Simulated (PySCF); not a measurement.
Broadened absorption spectrum of C6H13OP

Species: C6H13OP.
Atom-mapped SMILES: `[CH2:1]=[CH:2][CH2:3][P@@:4]([CH3:5])(=[O:6])[CH2:7][CH3:8]` (hydrogens: H9, H10 on C1; H11 on C2; H12, H13 on C3; H14, H15, H16 on C5; H17, H18 on C7; H19, H20, H21 on C8)

Geometry (PBE0-D3(BJ)/def2-SVP, Å), atoms numbered from 1 in this order:
```xyz
21
C6H13OP angstrom
C     -3.286   -0.148   -0.164
C     -2.141   -0.812    0.006
C     -0.844   -0.459   -0.642
P      0.416   -0.032    0.627
C     -0.144    1.547    1.323
O      0.607   -1.123    1.639
C      1.933    0.366   -0.311
C      2.601   -0.883   -0.867
H     -4.201   -0.443    0.355
H     -3.353    0.712   -0.838
H     -2.100   -1.664    0.695
H     -0.950    0.366   -1.365
H     -0.429   -1.333   -1.174
H     -0.252    2.323    0.550
H     -1.113    1.386    1.815
H      0.584    1.875    2.079
H      2.599    0.871    0.410
H      1.696    1.103   -1.098
H      2.710   -1.635   -0.072
H      3.598   -0.654   -1.272
H      2.011   -1.335   -1.679
```

Theory: PySCF, TDDFT wB97X-D/def2-SVPD, vertical, gas phase, core orbitals frozen in the response.

Computed states:

```csv
state,E (eV),f
S1,6.76,0.216
S2,7.22,0.033
S3,7.26,0.029
S4,7.60,0.205
S5,7.66,0.043
S6,7.80,0.072
S7,8.03,0.0021
S8,8.17,0.014
S9,8.22,0.0025
S10,8.30,0.0060
```

Each state is given a Gaussian of 0.5 eV full width at half maximum, with ε(max) = 2.175×10⁸ f / Δν̃ (Δν̃ the width in cm⁻¹). The width is an assumption, not a result. The curve ends short of the highest state used, and states not computed would add to its high-energy end.

**Question.** Give the broadened spectrum and its maxima.

**Answer.** 
E (eV), ε (L mol⁻¹ cm⁻¹) and a bar:
```
     6.01         22 
     6.05         43 
     6.09         79 
     6.13        140 
     6.17        241 
     6.21        400 #
     6.25        641 #
     6.29        991 ##
     6.33       1479 ###
     6.37       2130 ####
     6.40       2737 #####
     6.44       3705 #######
     6.48       4842 #########
     6.52       6109 ###########
     6.56       7441 #############
     6.60       8752 ################
     6.64       9943 ##################
     6.68      10914 ####################
     6.72      11583 #####################
     6.76      11897 #####################
     6.80      11843 #####################
     6.84      11450 #####################
     6.88      10786 ###################
     6.92       9948 ##################
     6.96       9043 ################
     6.99       8386 ###############
     7.03       7612 ##############
     7.07       7023 #############
     7.11       6669 ############
     7.15       6579 ############
     7.19       6761 ############
     7.23       7213 #############
     7.27       7920 ##############
     7.31       8857 ################
     7.35       9987 ##################
     7.39      11253 ####################
     7.43      12581 #######################
     7.47      13877 #########################
     7.51      15037 ###########################
     7.55      15955 #############################
     7.58      16427 #############################
     7.62      16713 ##############################
     7.66      16573 ##############################
     7.70      16008 #############################
```

Maxima: 183 nm (6.77 eV), ε about 12000, made up of S1 (97%); 163 nm (7.63 eV), ε about 17000, made up of S4 (65%), S5 (14%) and S6 (17%) (ε in L mol⁻¹ cm⁻¹; maxima over ε = 5, shares over 10%).

**Question.** What would ε be at 7.63 eV, the highest of these maxima, with half the width (0.25 eV)?

**Answer.** About 27700 L mol⁻¹ cm⁻¹ against 16700, a factor of about 1.7; a lone state at its own centre would give exactly 2.

**Question.** Coming from long wavelengths, where does ε first pass 100 L mol⁻¹ cm⁻¹?

**Answer.** At about 203 nm (6.11 eV), 0.65 eV below S1.

**Question.** On this curve, what absorbance would a 10⁻³ mol/L sample give at 193 nm over a 1 cm path?

**Answer.** 193 nm is 6.424 eV, where ε is about 3300 L mol⁻¹ cm⁻¹, so A = ε c l ≈ 3.3 (Beer–Lambert, with the gas-phase spectrum and the assumed width).

The vertical ionisation energy (ΔSCF) is 9.14 eV, 0.83 eV above S10.

Time: 7.8 min of wall time (with the writing of density and orbital grids); peak memory 1.3 GiB. Hardware: an Arm Neoverse V2 with one thread (shared host).

One conformer stands for the species.
